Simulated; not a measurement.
Results of a calculation; reference values are marked as such.
All-electron atom: Fm48+ in [Kr] 4d10 4f6.

Level of theory: scalar-relativistic Kohn-Sham, LB94 model potential, spin-polarised, spherical densities, finite nucleus; open shells are filled with parallel spins first (spin-orbit coupling, left out, can overturn this in heavy ions); Fermi nuclear charge, rms radius 5.89 fm (estimated from 0.836 A^(1/3) + 0.57 fm) (a radial shooting solver on a logarithmic mesh with Libxc functionals).

Energy parts (eV):
| part | energy |
|---|---|
| kinetic | 1114405.85 |
| electron-nucleus | -2214766.88 |
| Hartree | 209086.27 |
(The LB94 potential has no energy functional, so no total or exchange-correlation energy is given.)

Orbitals (lengths in bohr, moments of r in powers of bohr):
orbital  occ.  eigenvalue (eV)      <r>
1s up       1        -145171.5  0.01198
1s down     1        -145171.5  0.01198
2s up       1        -29827.39  0.05023
2s down     1        -29827.75  0.05023
2p up       3        -24407.10  0.04802
2p down     3        -24407.43  0.04802
3s up       1        -9311.414   0.1295
3s down     1        -9310.149   0.1294
3p up       3        -7830.446   0.1354
3p down     3        -7828.253   0.1352
3d up       5        -6716.511   0.1236
3d down     5        -6715.191   0.1234
4s up       1        -3895.072   0.2696
4s down     1        -3880.777   0.2698
4p up       3        -3386.914   0.2898
4p down     3        -3373.708   0.2902
4d up       5        -2952.708   0.2926
4d down     5        -2939.715   0.2931
4f up       6        -2548.584   0.2716
4f down     0        -2535.835   0.2718

The highest occupied level is 4f up at -2548.6 eV. The electron density at the nucleus is 1.368e+07 e/bohr^3 (large components only). The spin density at the nucleus is -65.0 e/bohr^3 (1s 0.5, 2s 18.9, 3s -248.5, 4s 164.0). Spin moment in Bohr magnetons: 6. Summed over all electrons, <r^2> = 2.588 bohr^2, which gives a Langevin (diamagnetic) susceptibility term of -2.05 x 10^-6 cm^3/mol. For comparison, the ionisation energy in NIST's Atomic Spectra Database is 2490 eV (theoretical). In exact Kohn-Sham theory the highest level is minus the ionisation energy, but local and semilocal functionals leave it too shallow, through self-interaction and a potential that decays too fast; potentials with the right tail come closer. The density falls to 0.001 e/bohr^3 at r = 0.87 bohr.

Timing: the calculation behind this took 0.2 s of wall time on one thread (processor not recorded).
